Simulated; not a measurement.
**Nudged elastic band run: Cl$_{4}$H$_{3}$HfN**

Input:

```yaml
crystal:
  periodic: [false, false, false]
  atoms:
    - { symbol: Hf, position_ang: [-0.043362, 0.105068, 0.051994] }
    - { symbol: "N", position_ang: [0.038875, -0.016248, 2.08766] }
    - { symbol: H, position_ang: [-0.751024, -0.300505, 2.670985] }
    - { symbol: H, position_ang: [0.673843, 0.542366, 2.661976] }
    - { symbol: Cl, position_ang: [2.151937, 0.370582, -0.745435] }
    - { symbol: Cl, position_ang: [-1.222067, 2.072749, -0.466556] }
    - { symbol: Cl, position_ang: [-1.322674, -1.706533, -0.727736] }
    - { symbol: Cl, position_ang: [1.68272, -2.777923, 1.693461] }
    - { symbol: H, position_ang: [1.041252, -1.701554, 2.095851] }
basis:
  gaussian: { orbitals: def2-SVP }
hamiltonian:
  xc: b3lyp
  dispersion: d4
neb:
  order_check: false
  images: 7
  f_tol: 0.05
  max_iterations: 60
  final_atoms:
    - { symbol: Hf, position_ang: [0.64857493, -0.28701564, 0.04585486] }
    - { symbol: "N", position_ang: [-0.25474196, -0.49452413, 2.29755006] }
    - { symbol: H, position_ang: [-1.24401522, -0.23579043, 2.33816227] }
    - { symbol: H, position_ang: [0.2332177, 0.10261946, 2.97084537] }
    - { symbol: Cl, position_ang: [1.51314512, -0.09254824, -2.14414748] }
    - { symbol: Cl, position_ang: [0.11201366, 1.99378387, 0.43711397] }
    - { symbol: Cl, position_ang: [-1.13940244, -1.78359692, -0.4123156] }
    - { symbol: Cl, position_ang: [2.56847585, -1.16242253, 1.13690111] }
    - { symbol: H, position_ang: [-0.18776764, -1.45250344, 2.65223543] }
  initial_path:
    images:
      - { positions_ang: [[-0.043362, 0.105068, 0.051994], [0.038875, -0.016248, 2.08766], [-0.751024, -0.300505, 2.670985], [0.673843, 0.542366, 2.661976], [2.151937, 0.370582, -0.745435], [-1.222067, 2.072749, -0.466556], [-1.322674, -1.706533, -0.727736], [1.68272, -2.777923, 1.693461], [1.041252, -1.701554, 2.095851]] }
      - { positions_ang: [[-0.03457075, 0.08148444, 0.04049851], [0.03065936, -0.01716746, 2.20719225], [-0.77983192, -0.30120111, 2.77755955], [0.72642329, 0.4694602, 2.77003261], [2.20481736, 0.28702195, -0.77060613], [-1.21980969, 2.07184241, -0.55039667], [-1.28860198, -1.79067332, -0.75863213], [1.63278224, -2.63971028, 1.48515393], [0.97763211, -1.57305483, 2.12139807]] }
      - { positions_ang: [[-0.02577951, 0.05790089, 0.02900302], [0.02244372, -0.01808691, 2.3267245], [-0.80863984, -0.30189722, 2.88413411], [0.77900357, 0.39655441, 2.87808922], [2.25769772, 0.2034619, -0.79577727], [-1.21755238, 2.07093581, -0.63423735], [-1.25452997, -1.87481364, -0.78952825], [1.58284447, -2.50149756, 1.27684687], [0.91401221, -1.44455567, 2.14694514]] }
      - { positions_ang: [[-0.01698826, 0.03431733, 0.01750754], [0.01422807, -0.01900637, 2.44625676], [-0.83744775, -0.30259334, 2.99070866], [0.83158386, 0.32364861, 2.98614583], [2.31057808, 0.11990185, -0.8209484], [-1.21529507, 2.07002922, -0.71807802], [-1.22045795, -1.95895397, -0.82042438], [1.53290671, -2.36328483, 1.0685398], [0.85039232, -1.3160565, 2.17249221]] }
      - { positions_ang: [[-0.00819702, 0.01073377, 0.00601205], [0.00601243, -0.01992582, 2.56578901], [-0.86625567, -0.30328945, 3.09728322], [0.88416414, 0.25074281, 3.09420244], [2.36345844, 0.0363418, -0.84611953], [-1.21303776, 2.06912262, -0.8019187], [-1.18638594, -2.04309429, -0.85132051], [1.48296895, -2.22507211, 0.86023274], [0.78677243, -1.18755733, 2.19803928]] }
      - { positions_ang: [[0.15599597, -0.06370358, 0.01597275], [-0.05917617, -0.1385754, 2.49872927], [-0.96069556, -0.28641469, 2.90750298], [0.72142753, 0.21371197, 3.06336318], [2.15088011, 0.00411929, -1.17062652], [-0.8817749, 2.05028793, -0.49216053], [-1.17464006, -1.97821995, -0.74156928], [1.75434567, -1.95940972, 0.92939983], [0.54313741, -1.25379386, 2.31158832]] }
      - { positions_ang: [[0.32018896, -0.13814093, 0.02593345], [-0.12436476, -0.25722498, 2.43166953], [-1.05513545, -0.26953994, 2.71772275], [0.55869092, 0.17668114, 3.03252391], [1.93830178, -0.02810322, -1.49513351], [-0.55051205, 2.03145324, -0.18240236], [-1.16289419, -1.91334561, -0.63181805], [2.0257224, -1.69374732, 0.99856693], [0.2995024, -1.32003038, 2.42513736]] }
      - { positions_ang: [[0.48438194, -0.21257828, 0.03589415], [-0.18955336, -0.37587456, 2.3646098], [-1.14957533, -0.25266519, 2.52794251], [0.39595431, 0.1396503, 3.00168464], [1.72572345, -0.06032573, -1.8196405], [-0.2192492, 2.01261856, 0.12735581], [-1.15114831, -1.84847127, -0.52206683], [2.29709912, -1.42808493, 1.06773402], [0.05586738, -1.38626691, 2.5386864]] }
      - { positions_ang: [[0.64857493, -0.28701564, 0.04585486], [-0.25474196, -0.49452413, 2.29755006], [-1.24401522, -0.23579043, 2.33816227], [0.2332177, 0.10261946, 2.97084537], [1.51314512, -0.09254824, -2.14414748], [0.11201366, 1.99378387, 0.43711397], [-1.13940244, -1.78359692, -0.4123156], [2.56847585, -1.16242253, 1.13690111], [-0.18776764, -1.45250344, 2.65223543]] }
```

Run as:

```bash
$ dft run input.yaml --threads 4 --pin off --max-ram 5120MiB --backend cpu --events-out ev --progress --plain --runs-dir out
```

Output, in part (warnings, iteration lines, the closing report on the highest movable image, with atoms numbered from 0):

```
NEB end point (image 0): max|allowed force component| = 1.191e-2 eV/Å (the criterion of neb.relax_end_points is 1.000e-2)
NEB end point (image 8): max|allowed force component| = 1.817e-2 eV/Å (the criterion of neb.relax_end_points is 1.000e-2)
NEB iter   1: max|band force component| = 3.652e0 eV/Å  barrier→ = 2.4337 eV  barrier← = 4.3038 eV  Δτ_max = 0.2000 Å  (257 SCF iters)
NEB iter   2: max|band force component| = 2.907e0 eV/Å  barrier→ = 0.9926 eV  barrier← = 2.8627 eV  Δτ_max = 0.2000 Å  (238 SCF iters)
NEB iter   3: max|band force component| = 2.766e0 eV/Å  barrier→ = 0.4895 eV  barrier← = 2.3597 eV  Δτ_max = 0.2000 Å  (239 SCF iters)
NEB iter   4: max|band force component| = 4.205e0 eV/Å  barrier→ = 0.0115 eV  barrier← = 1.8816 eV  Δτ_max = 0.1021 Å  (230 SCF iters)
NEB iter   5: max|band force component| = 1.098e0 eV/Å  barrier→ = 0.0048 eV  barrier← = 1.8749 eV  Δτ_max = 0.2000 Å  (217 SCF iters)
NEB iter   6: max|band force component| = 1.636e0 eV/Å  barrier→ = 0.0032 eV  barrier← = 1.8733 eV  Δτ_max = 0.1030 Å  (227 SCF iters)
NEB iter   7: max|band force component| = 1.436e0 eV/Å  barrier→ = 0.0025 eV  barrier← = 1.8726 eV  Δτ_max = 0.1011 Å  (213 SCF iters)
NEB iter   8: max|band force component| = 3.865e-1 eV/Å  barrier→ = -0.0017 eV  barrier← = 1.8685 eV  CI = image 1  Δτ_max = 0.1994 Å  (210 SCF iters)
NEB iter   9: max|band force component| = 4.520e-1 eV/Å  barrier→ = 0.0022 eV  barrier← = 1.8723 eV  CI = image 1  Δτ_max = 0.0999 Å  (220 SCF iters)
NEB iter  10: max|band force component| = 2.651e-1 eV/Å  barrier→ = 0.0043 eV  barrier← = 1.8744 eV  CI = image 1  Δτ_max = 0.1004 Å  (217 SCF iters)
NEB iter  11: max|band force component| = 1.006e-1 eV/Å  barrier→ = 0.0050 eV  barrier← = 1.8751 eV  CI = image 1  Δτ_max = 0.1104 Å  (216 SCF iters)
NEB iter  12: max|band force component| = 8.726e-2 eV/Å  barrier→ = 0.0049 eV  barrier← = 1.8751 eV  CI = image 1  Δτ_max = 0.0145 Å  (214 SCF iters)
NEB iter  13: max|band force component| = 7.480e-2 eV/Å  barrier→ = 0.0048 eV  barrier← = 1.8749 eV  CI = image 1  Δτ_max = 0.0122 Å  (210 SCF iters)
NEB iter  14: max|band force component| = 4.756e-2 eV/Å  barrier→ = 0.0047 eV  barrier← = 1.8749 eV  CI = image 1  Δτ_max = 0.0000 Å  (400 SCF iters)
Total energy: -52930.02420008 eV, -1945.1425120938 hartree
Atom 0 at     0.048614    -0.046467     0.109802 Å, force     0.001257    -0.004193     0.001671 eV/Å
Atom 1 at     0.055135    -0.042777     2.172600 Å, force    -0.001634    -0.002538     0.001466 eV/Å
Atom 2 at    -0.781896    -0.246347     2.723326 Å, force     0.000066    -0.001236    -0.000064 eV/Å
Atom 3 at     0.643355     0.588761     2.720683 Å, force     0.001077     0.001789    -0.002284 eV/Å
Atom 4 at     2.201490     0.366005    -0.751918 Å, force     0.001905     0.002405    -0.000513 eV/Å
Atom 5 at    -1.126732     1.913188    -0.432980 Å, force     0.001153    -0.000144     0.000735 eV/Å
Atom 6 at    -1.342103    -1.750216    -0.733713 Å, force    -0.002669     0.000404    -0.000519 eV/Å
Atom 7 at     1.571946    -2.591513     1.414102 Å, force     0.000090    -0.000277     0.000395 eV/Å
Atom 8 at     0.979691    -1.602632     2.100299 Å, force    -0.001246     0.003791    -0.000886 eV/Å
Dipole moment:    -0.093947     0.165015     0.702498 e Å
```

The run converged. The top lies less than 8 meV above the higher end, about what the thresholds resolve: that end is a shoulder or a very shallow well. A vibrational analysis at the climbing image gives no mode beyond 40i cm⁻¹: the surface is too flat there to confirm a saddle point. The orbitals stay closed-shell, which can raise the energy where a bond breaks towards radicals; this wasn't checked here.

Final band (atoms are numbered from 1 in the order of the input):

```tsv
image	path coordinate (Å)	energy (kcal/mol)	Cl8–H9 (Å)	Hf1–Cl8 (Å)	N2–H9 (Å)
0	0.00	0.0	1.32	3.74	1.96
1	0.49	0.1	1.34	3.24	1.81
2	1.15	-12.0	1.78	2.83	1.16
3	1.81	-32.3	2.23	2.48	1.03
4	2.48	-36.9	2.59	2.42	1.02
5	3.14	-37.7	2.67	2.41	1.02
6	3.80	-39.6	2.77	2.40	1.02
7	4.47	-42.0	2.92	2.39	1.02
8	5.13	-43.1	3.16	2.38	1.02
```

The run took 5.9 min on 4 threads of Arm Neoverse V1 (shared host), peak memory 0.39 GiB.
